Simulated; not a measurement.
Reactions of CH5NSSi, SMILES `N[SiH]1CS1`.

Calculated with an electronic-structure code (gas phase, PBE0-D4/def2-TZVP geometries, no zero-point term in ΔE). CBS: MP2 limit from def2 TZ/QZ plus the TZ coupled-cluster correction, frozen cores. This one scheme is used for every species. DFT in def2-TZVPP. def2 core potentials past Kr. For Br, Ge, I, In, Se, Ti outer-core shells are correlated without core-valence functions, which leaves a few kJ/mol of doubt a bond. Scalar relativity is left out up to krypton. Each species was taken in one conformer, which may not be the lowest.

| reaction | CCSD(T)/CBS(def2) (eV) |
| --- | --- |
| `N[SiH]1CS1` + `NB(O)[SeH]` → `[SeH][SiH]1CS1` + `NB(N)O` | ? |
| `N[SiH]1CS1` + PH₃ → `P[SiH]1CS1` + NH₃ | ? |
| `N[SiH]1CS1` + `[OH][GeH]([F])[GeH3]` → `N[Si]1(F)CS1` + `[OH][GeH2][GeH3]` | -0.65 |
| `N[SiH]1CS1` + `C#[C][AlH][NH2]` → `C#C[SiH]1CS1` + `[NH2][AlH][NH2]` | 0.01 |
| `N[SiH]1CS1` + `[OH][Ti]([OH])([OH])[I]` → `I[SiH]1CS1` + `[NH2][Ti]([OH])([OH])[OH]` | ? |
| `N[SiH]1CS1` + H₂O → `O[SiH]1CS1` + NH₃ | -0.40 |
| `N[SiH]1CS1` + `[Cl][InH2]` → `C1[SiH2]S1` + `[NH2][InH][Cl]` | 0.42 |
| `N[SiH]1CS1` + `[SiH3]B[SiH2][SiH3]` → `[SiH3][SiH]1CS1` + `NB[SiH2][SiH3]` | -1.07 |
| `N[SiH]1CS1` + `N=C(O)Br` → `O[SiH]1CS1` + `N=C(N)Br` | -0.67 |

(1) Fill in the missing values. (An estimate is asked.)

Largest T1 diagnostic: 0.024, for `[NH2][Ti]([OH])([OH])[OH]`.

Results:

(1) The program gave: `N[SiH]1CS1` + `NB(O)[SeH]` → `[SeH][SiH]1CS1` + `NB(N)O`: -0.39 eV; `N[SiH]1CS1` + PH₃ → `P[SiH]1CS1` + NH₃: +0.34 eV; `N[SiH]1CS1` + `[OH][Ti]([OH])([OH])[I]` → `I[SiH]1CS1` + `[NH2][Ti]([OH])([OH])[OH]`: +0.60 eV.

Wall times of runs on species here (3 to 13 atoms): PBE0-D4/def2-TZVPP single point (26 runs), 0.2 to 16 s each on 2 to 4 threads, plus one NVIDIA H100 GPU for one of the runs; PBE0-D4/def2-TZVP vibrational analysis (22 runs), 0.8 s to 11 min each on 2 to 4 threads, plus one NVIDIA H100 GPU for one of the runs. They ran on various AMD EPYC, Arm Neoverse and Intel Xeon processors (where recorded). Some hosts and some GPUs were shared, so the times are rough. The program was a development build.
